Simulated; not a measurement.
Th XL, configuration [Kr] 4d10 4f5.

All-electron calculation, non-relativistic Kohn-Sham, PBE, spin-polarised, spherical densities, point nucleus; open shells are filled with parallel spins first (spin-orbit coupling, left out, can overturn this in heavy ions); relativity is left out, which matters for an element this heavy. Program: a radial shooting solver on a logarithmic mesh with Libxc functionals.

Energy parts (hartree):
| part | energy |
|---|---|
| total | -23495.7105 |
| kinetic | 23492.6137 |
| electron-nucleus | -52760.9013 |
| Hartree | 6130.6452 |
| exchange-correlation | -358.0681 |

Orbitals (lengths in bohr, moments of r in powers of bohr):
orbital,occ.,eigenvalue (hartree),<r^4>
1s down,1,-3582.381,3.582e-07
1s up,1,-3582.381,3.582e-07
2s up,1,-664.3461,0.00005627
2s down,1,-664.3235,0.00005624
2p up,3,-644.0612,0.00003493
2p down,3,-644.0482,0.00003491
3s up,1,-206.9577,0.001774
3s down,1,-206.5777,0.001769
3p up,3,-197.2153,0.001539
3p down,3,-196.8734,0.001534
3d up,5,-179.0793,0.0009839
3d down,5,-178.8389,0.0009786
4s up,1,-87.23916,0.02817
4s down,1,-86.90142,0.02834
4p up,3,-82.76691,0.02809
4p down,3,-82.42400,0.02827
4d up,5,-74.58424,0.02679
4d down,5,-74.21867,0.02703
4f up,5,-63.84295,0.02102
4f down,0,-63.39759,0.02136

The highest occupied level is 4f up at -1737.3 eV. Spin moment in Bohr magnetons: 5. The electron density at the nucleus is 5.255e+05 e/bohr^3. Summed over all electrons, <r^2> = 3.594 bohr^2, which gives a Langevin (diamagnetic) susceptibility term of -2.85 x 10^-6 cm^3/mol. For comparison, the ionisation energy in NIST's Atomic Spectra Database is 1760 eV (theoretical). In exact Kohn-Sham theory the highest level is minus the ionisation energy, but local and semilocal functionals leave it too shallow, through self-interaction and a potential that decays too fast; potentials with the right tail come closer. The density falls to 0.001 e/bohr^3 at r = 1.01 bohr. Virial ratio -V/T = 2.00013.

Time and hardware: the run behind this took 0.15 s of wall time on one thread (processor not recorded).
